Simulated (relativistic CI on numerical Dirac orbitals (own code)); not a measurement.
**Inner-shell lines of Sg93+**

Method of calculation: Dirac-Coulomb-Breit CI, orbitals from a KLI potential per configuration, QED by a radiative potential, unscaled Slater integrals (own radial code, finite nucleus).

Configuration list (outside the closed core 1s2 2s2): 2p⁶3s²3p, 2p⁵3s²3p3d, 2p⁵3s²3p4s, 2p⁵3s²3p4d, 2p⁵3s3p²4s, 2p⁶3s3p². Levels of other configurations are missing.

The table holds the strongest lines. The upper levels have an inner-shell vacancy. Auger decay, open to those above the ionisation limit, is not computed, and radiative decays to configurations outside the model are missing too. Absolute energies can be off by a few tenths of a per cent, so close lines can change order. LS names give the leading component, which can be well under half, for lower levels too. Brackets number the levels in order of energy.

| E (eV) | Upper | Lower | A (s⁻¹) | gA (s⁻¹) |
| --- | --- | --- | --- | --- |
| 19771.9 | 2p⁵3s²3p3d ²D5/2 [47] | 2p⁶3s²3p ²P°3/2 [3] | 4.00e+15 | 2.40e+16 |
| 19777.4 | 2p⁵3s²3p3d ²P1/2 [24] | 2p⁶3s²3p ²P°1/2 [1] | 1.22e+16 | 2.44e+16 |
| 19784.4 | 2p⁵3s²3p3d ²D3/2 [25] | 2p⁶3s²3p ²P°1/2 [1] | 1.21e+16 | 4.83e+16 |
| 19800.7 | 2p⁵3s²3p3d ²D5/2 [49] | 2p⁶3s²3p ²P°3/2 [3] | 6.82e+15 | 4.09e+16 |
| 19806.8 | 2p⁵3s²3p3d ²P3/2 [50] | 2p⁶3s²3p ²P°3/2 [3] | 1.16e+16 | 4.65e+16 |
| 19811.8 | 2p⁵3s²3p3d ²S1/2 [51] | 2p⁶3s²3p ²P°3/2 [3] | 1.11e+16 | 2.22e+16 |
| 25851.5 | 2p⁵3s²3p4d ²P1/2 [74] | 2p⁶3s²3p ²P°1/2 [1] | 4.05e+15 | 8.10e+15 |
| 25852.9 | 2p⁵3s²3p4d ²D3/2 [75] | 2p⁶3s²3p ²P°1/2 [1] | 4.01e+15 | 1.60e+16 |
| 25869.5 | 2p⁵3s²3p4d ²D5/2 [135] | 2p⁶3s²3p ²P°3/2 [3] | 1.63e+15 | 9.78e+15 |
| 25875.0 | 2p⁵3s²3p4d ²P3/2 [136] | 2p⁶3s²3p ²P°3/2 [3] | 2.41e+15 | 9.64e+15 |
| 25882.7 | 2p⁵3s²3p4d ²P1/2 [140] | 2p⁶3s²3p ²P°3/2 [3] | 3.66e+15 | 7.32e+15 |
| 25889.2 | 2p⁵3s²3p4d ²D5/2 [142] | 2p⁶3s²3p ²P°3/2 [3] | 1.72e+15 | 1.03e+16 |
| 27348.1 | 2p⁵3s²3p3d ²D3/2 [110] | 2p⁶3s²3p ²P°1/2 [1] | 6.80e+15 | 2.72e+16 |
| 27383.9 | 2p⁵3s²3p3d ²P1/2 [111] | 2p⁶3s²3p ²P°1/2 [1] | 8.60e+15 | 1.72e+16 |
| 27390.1 | 2p⁵3s²3p3d ²P3/2 [167] | 2p⁶3s²3p ²P°3/2 [3] | 7.84e+15 | 3.14e+16 |
| 27398.4 | 2p⁵3s²3p3d ²D5/2 [168] | 2p⁶3s²3p ²P°3/2 [3] | 8.35e+15 | 5.01e+16 |
| 27399.9 | 2p⁵3s²3p3d ⁴P1/2 [169] | 2p⁶3s²3p ²P°3/2 [3] | 8.60e+15 | 1.72e+16 |
| 33706.3 | 2p⁵3s²3p4d ²D3/2 [185] | 2p⁶3s²3p ²P°1/2 [1] | 1.98e+15 | 7.90e+15 |
| 33755.3 | 2p⁵3s²3p4d ²P3/2 [215] | 2p⁶3s²3p ²P°3/2 [3] | 2.87e+15 | 1.15e+16 |
| 33759.9 | 2p⁵3s²3p4d ²D5/2 [216] | 2p⁶3s²3p ²P°3/2 [3] | 3.16e+15 | 1.89e+16 |

Run time: the calculation behind this took 0.42 s of wall time on one thread (processor not recorded).
